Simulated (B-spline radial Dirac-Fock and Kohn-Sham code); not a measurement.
Magnetic form factor of the 6d shell of Es³⁺

System: Es³⁺, configuration [Rn] 5f8 6d2 (not the ground configuration).

Model: Dirac-Fock orbitals of the configuration average with a finite nucleus. Program: a radial atomic solver. ⟨j_K⟩ is the integral of the 6d radial density with the spherical Bessel function j_K(4πsr), s = sin θ/λ.

| s (Å⁻¹) | ⟨j0⟩ | ⟨j2⟩ | ⟨j4⟩ |
| --- | --- | --- | --- |
| 0 | 1.0000 | 0.0000 | 0.0000 |
| 0.04 | 0.9376 | 0.0246 | 0.0002 |
| 0.05 | 0.9042 | 0.0376 | 0.0006 |
| 0.06 | 0.8647 | 0.0526 | 0.0011 |
| 0.07 | 0.8202 | 0.0691 | 0.0020 |
| 0.09 | 0.7193 | 0.1051 | 0.0051 |
| 0.12 | 0.5524 | 0.1588 | 0.0140 |
| 0.15 | 0.3876 | 0.2024 | 0.0284 |
| 0.18 | 0.2428 | 0.2287 | 0.0472 |
| 0.23 | 0.0694 | 0.2302 | 0.0819 |
| 0.29 | -0.0277 | 0.1814 | 0.1137 |
| 0.36 | -0.0429 | 0.1034 | 0.1232 |
| 0.45 | -0.0104 | 0.0283 | 0.0993 |
| 0.57 | 0.0214 | -0.0077 | 0.0494 |
| 0.71 | 0.0214 | -0.0029 | 0.0104 |
| 0.89 | 0.0051 | 0.0105 | -0.0027 |
| 1.12 | -0.0031 | 0.0105 | 0.0032 |
| 1.4 | 0.0009 | 0.0022 | 0.0075 |

Radial moments of the shell: ⟨r²⟩ = 5.449, ⟨r⁴⟩ = 46.22, ⟨r⁶⟩ = 574.9 in powers of bohr.

Values without a named source are computed, but for edge energies of neutral atoms, which are taken from tables.
